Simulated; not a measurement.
Consider the ligand exchange at the Sn–O bond: `O=C[O][SnH3]` + `N=C=O` → `O=C=[N][SnH3]` + `O=CO`.

Gas-phase electronic energies from the program, PBE0-D4/def2-TZVP geometries. CBS: MP2 limit from def2 TZ/QZ plus the TZ coupled-cluster correction, frozen cores. This one scheme is used for every species. DFT in def2-TZVPP. B3LYP here is the variant with VWN-RPA as its local correlation; programs differ in this. HSE06 is defined as in plane-wave codes. def2 core potentials past Kr. For Sn outer-core shells are correlated without core-valence functions, which leaves a few kJ/mol of doubt a bond. Each species was taken in one conformer, which may not be the lowest.

| level | ΔE (kJ/mol) | difference from CCSD(T)/CBS |
| --- | --- | --- |
| LDA (SPW92) | 9.3 | 8.9 |
| PBE-D4 | 5.9 | 5.5 |
| revPBE-D4 | 5.6 | 5.2 |
| BLYP-D4 | 6.7 | 6.3 |
| B97M-V | 5.8 | 5.4 |
| PBE0-D4 | -2.1 | -2.5 |
| B3LYP-D4 | 0.4 | 0.0 |
| r2SCANh-D4 | 2.5 | 2.1 |
| r2SCAN0-D4 | -1.8 | -2.2 |
| BHLYP-D4 | -6.8 | -7.2 |
| ωB97M-V | -0.4 | -0.8 |
| B2PLYP | -2.5 | -2.9 |
| PBE-QIDH | -6.4 | -6.8 |
| PBE | 4.4 | 4.0 |
| revPBE | 1.2 | 0.8 |
| BLYP | 3.2 | 2.8 |
| r2SCAN | 5.3 | 4.9 |
| PBE0 | -3.3 | -3.7 |
| B3LYP | -2.2 | -2.6 |
| r2SCANh | 2.2 | 1.8 |
| r2SCAN0 | -2.1 | -2.5 |
| HSE06 | -3.5 | -3.9 |
| BHLYP | -8.9 | -9.3 |
| CAM-B3LYP | -3.3 | -3.7 |
| LC-ωPBE | -4.9 | -5.3 |
| RPA@PBE/def2-TZVPP | -1.7 | -2.1 |
| HF/def2-SVP | -20.8 | -21.2 |
| MP2/def2-SVP | -4.3 | -4.7 |
| CCSD/def2-SVP | -5.9 | -6.3 |
| CCSD(T)/def2-SVP | -2.4 | -2.8 |
| HF/def2-TZVPP | -20.6 | -21.0 |
| MP2/def2-TZVPP | -6.5 | -6.9 |
| SCS-MP2/def2-TZVPP | -7.9 | -8.3 |
| CCSD/def2-TZVPP | -8.3 | -8.7 |
| HF/def2-QZVPP | -19.5 | -19.9 |
| MP2/def2-QZVPP | -3.4 | -3.8 |
| SCS-MP2/def2-QZVPP | -5.2 | -5.6 |
| HF/CBS(def2) | -19.3 | -19.7 |
| MP2/CBS(def2) | -1.7 | -2.1 |
| CCSD/CBS(def2) | -3.5 | -3.9 |
| CCSD(T)/CBS | 0.4 | 0 |

Largest T1 diagnostic among the species: 0.018.

From PBE to PBE0 (25 % exact exchange), in def2-TZVPP and without D4, ΔE moves by −7.7 kJ/mol. Leaving LDA and LC-ωPBE aside and taking each functional with its dispersion term where it has one, the values spread over 13.5 kJ/mol, from BHLYP-D4 to BLYP-D4. LDA lies +5.0 kJ/mol from PBE without D4. In def2-TZVPP, CCSD(T) changes the Hartree–Fock value by +16.2 kJ/mol (the triples alone add +3.9 kJ/mol) and MP2 changes it by +14.1 kJ/mol.

CCSD(T)/CBS has its own doubt, a few kJ/mol and more with outer-core shells, so smaller differences from it don't rank the levels.

Wall-clock times of runs on species here (4 to 8 atoms): revPBE-D4/def2-TZVPP single point (4 runs), 1 to 2.7 s each on 2 to 4 threads; PBE0-D4/def2-TZVPP single point (4 runs), 1.1 to 3.9 s each on 2 to 4 threads; LC-wPBE/def2-TZVPP single point (3 runs), 1.3 to 3.5 s each on 2 to 4 threads; B97M-V/def2-TZVPP single point (4 runs), 3.7 to 15 s each on 2 to 4 threads; MP2/def2-QZVPP single point (2 runs), 7 to 22 s each on 2 to 4 threads; CCSD(T)/def2-QZVPP single point (2 runs), 28 s to 8 min each on 2 threads. They ran on various AMD EPYC and Arm Neoverse processors (where recorded). Some hosts were shared with other jobs. The program was a development build.
